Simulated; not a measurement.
`F[SiH2]N[SiH2]Cl` + `CC1=CC(C)=[O+][B-](O)(F)O1` → `F[SiH2]N[SiH2]F` + `CC1=CC(C)=[O+][B-](O)(Cl)O1`  (redistribution)

Program: an electronic-structure code. Geometries: PBE0-D4/def2-TZVP. ΔE: electronic, gas phase. CCSD(T)/CBS adds triple-zeta CCSD(T) − MP2 to the extrapolated MP2 energy (def2 sets, frozen cores). Each species was taken in one conformer, which may not be the lowest.

`F[SiH2]N[SiH2]Cl`:

Cartesian coordinates in Å:
```
F -1.624 -0.388 1.947
Si -1.472 0.239 0.485
N 0.154 0.619 0.102
Si 1.316 -0.368 -0.686
Cl 2.538 -1.371 0.632
H -1.941 -0.777 -0.480
H -2.277 1.480 0.485
H 0.512 1.476 0.503
H 2.210 0.470 -1.513
H 0.584 -1.381 -1.474
```

`CC1=CC(C)=[O+][B-](O)(F)O1`:

```xyz
18

C    -0.787   -2.547    0.306
C    -0.221   -1.173    0.259
C    -0.441   -0.314   -0.810
C    -0.036    1.009   -0.688
C    -0.397    2.047   -1.688
O     0.643    1.420    0.313
B     1.335    0.439    1.271
O     1.468    0.980    2.545
F     2.524    0.089    0.697
O     0.454   -0.818    1.285
H    -1.360   -2.670    1.227
H     0.036   -3.265    0.343
H    -1.418   -2.759   -0.554
H    -1.020   -0.635   -1.662
H    -1.047    1.656   -2.468
H    -0.886    2.883   -1.182
H     0.519    2.438   -2.137
H     0.633    1.222    2.944
```

`F[SiH2]N[SiH2]F`:

```xyz
10

F     1.690    1.951   -0.159
Si    0.318    1.437    0.482
N    -0.403    0.189   -0.445
Si   -0.253   -1.507   -0.252
F     0.899   -2.121   -1.173
H     0.634    0.889    1.817
H    -0.582    2.610    0.516
H    -0.911    0.492   -1.266
H    -1.509   -2.165   -0.673
H     0.117   -1.775    1.153
```

`CC1=CC(C)=[O+][B-](O)(Cl)O1`:

```xyz
18

C     0.841   -0.340    2.525
C     0.408    0.014    1.151
C     0.276   -0.928    0.139
C    -0.333   -0.536   -1.045
C    -0.721   -1.499   -2.105
O    -0.625    0.689   -1.279
B    -0.031    1.811   -0.443
O    -0.829    2.944   -0.457
Cl    1.661    2.148   -1.098
O     0.131    1.250    0.960
H     0.931   -1.415    2.663
H     0.136    0.074    3.249
H     1.809    0.134    2.714
H     0.511   -1.965    0.320
H    -0.118   -1.294   -2.995
H    -0.571   -2.531   -1.796
H    -1.765   -1.337   -2.382
H    -1.711    2.781   -0.119
```

| species | CCSD(T)/CBS(def2) energy (Eh) |
| --- | --- |
| `F[SiH2]N[SiH2]Cl` | -1195.61677 |
| `CC1=CC(C)=[O+][B-](O)(F)O1` | -545.36402 |
| `F[SiH2]N[SiH2]F` | -835.64719 |
| `CC1=CC(C)=[O+][B-](O)(Cl)O1` | -905.32991 |

(1) Work out ΔE.

Largest T1 diagnostic among the species: 0.016.

Results:

(1) ΔE = (-835.64719) + (-905.32991) − (-1195.61677) − (-545.36402) = 0.00369 Eh = +9.7 kJ/mol.

In def2-TZVPP, CCSD(T) changes the Hartree–Fock value by −9.2 kJ/mol (the triples alone add −1.8 kJ/mol) and MP2 changes it by −14.5 kJ/mol. The D4 term adds −4.0 kJ/mol with B3LYP and −2.2 kJ/mol with PBE0; it sums over pairs of atoms, weighted by their polarisabilities, and B3LYP, whose exchange is more repulsive, gets the larger term.

B3LYP here is the variant with VWN-RPA as its local correlation; programs differ in this.

Wall times of runs on species here (10 to 18 atoms): PBE0-D4/def2-TZVPP single point (4 runs), 2.1 to 9 s each on 4 threads, plus one NVIDIA H100 GPU for 2 of the runs; PBE0-D4/def2-TZVP relaxation (4 runs), 25 to 56 s each on 4 threads, plus one NVIDIA H100 GPU for 2 of the runs; CCSD(T)/def2-TZVPP single point (4 runs), 24 s to 2.6 min each on 4 threads, plus one NVIDIA H100 GPU for 2 of the runs; PBE0-D4/def2-TZVP vibrational analysis, 1.9 min on 4 threads. They ran on AMD EPYC 7R13 or Arm Neoverse V2 (where recorded). Some hosts and some GPUs were shared with other jobs. The program was a development build.
